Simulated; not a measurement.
Consider the redistribution: `[SiH3][SiH2][GeH3]` + `C[C](=S)[GeH3]` → `[SiH3][C](=S)[GeH3]` + `C[SiH2][GeH3]`.

Isolated molecules relaxed with PBE0-D4/def2-TZVP; ΔE leaves out vibrations. CCSD(T)/CBS is the MP2 limit (def2-TZVPP, def2-QZVPP) plus CCSD(T) − MP2 in def2-TZVPP, frozen cores. DFT in def2-TZVPP. For Ge outer-core shells are correlated without core-valence functions, which leaves a few kJ/mol of doubt a bond. Scalar relativity is left out up to krypton.

`[SiH3][SiH2][GeH3]`:

Z-matrix (Å, degrees):
```
Si
Si 1 2.337
H 1 1.488 2 109.7
H 1 1.488 2 111.3 3 120.4
H 1 1.488 2 109.7 3 -119.2
Ge 2 2.380 1 110.4 3 59.6
H 2 1.490 1 109.9 3 -179.8
H 2 1.490 1 109.9 3 -61.0
H 6 1.538 2 110.2 1 -59.7
H 6 1.538 2 110.2 1 59.6
H 6 1.538 2 111.3 1 179.9
```

`C[C](=S)[GeH3]`:

Z-matrix (Å, degrees):
```
C
C 1 1.490
H 1 1.096 2 110.0
H 1 1.090 2 111.7 3 -121.9
H 1 1.096 2 109.9 3 116.4
S 2 1.615 1 123.4 3 122.2
Ge 2 1.976 1 116.5 3 -57.7
H 7 1.541 2 108.8 1 -57.8
H 7 1.530 2 109.4 1 -179.1
H 7 1.541 2 108.7 1 59.7
```

`[SiH3][C](=S)[GeH3]`:

```xyz
10

Si    0.721   -0.797   -1.328
C     0.440   -0.282    0.468
S     1.442   -0.890    1.584
Ge   -0.988    0.958    1.043
H     0.705   -2.279   -1.403
H    -0.338   -0.241   -2.212
H     2.042   -0.277   -1.759
H    -1.833    0.242    2.106
H    -1.871    1.366   -0.149
H    -0.320    2.199    1.649
```

`C[SiH2][GeH3]`:

```xyz
11

C    -0.510    1.011   -1.336
Si   -0.807    0.166    0.311
Ge    1.103   -1.072    1.004
H    -1.393    1.575   -1.645
H    -0.285    0.278   -2.113
H     0.332    1.704   -1.270
H    -1.967   -0.763    0.212
H    -1.127    1.176    1.359
H     2.329   -0.152    1.152
H     1.458   -2.156   -0.030
H     0.867   -1.767    2.357
```

(1) Is it downhill or uphill in electronic energy at CCSD(T)/CBS, and by how much? (Estimate.)

(2) What do these levels give: r2SCAN-D4, ωB97X-V, HF/def2-TZVPP, CCSD/def2-TZVPP, HF/def2-QZVPP, MP2/CBS(def2)? (Best estimate.)

Largest T1 diagnostic among the species: 0.014.

## Answers

(1) The program gave: Downhill: ΔE = -7.6 kJ/mol.

(2) The program gave: r2SCAN-D4 1.0, ωB97X-V -1.2, HF/def2-TZVPP -6.3, CCSD/def2-TZVPP -6.5, HF/def2-QZVPP -7.0, MP2/CBS(def2) -13.3 kJ/mol.

Wall times of runs on species here (10 to 11 atoms): PBE0-D4/def2-TZVPP single point (4 runs), 1.9 to 4 s each; r2SCAN-D4/def2-TZVPP single point (4 runs), 3.4 to 7 s each; wB97X-V/def2-TZVPP single point (4 runs), 5.5 to 10 s each; MP2/def2-QZVPP single point (4 runs), 14 to 29 s each; PBE0-D4/def2-TZVP vibrational analysis (2 runs), 82 s to 1.8 min each; CCSD(T)/def2-TZVPP single point (4 runs), 69 s to 2.8 min each. They ran on 4 threads of Arm Neoverse V1 or Arm Neoverse V2. The hosts were shared, and the program was a development build.
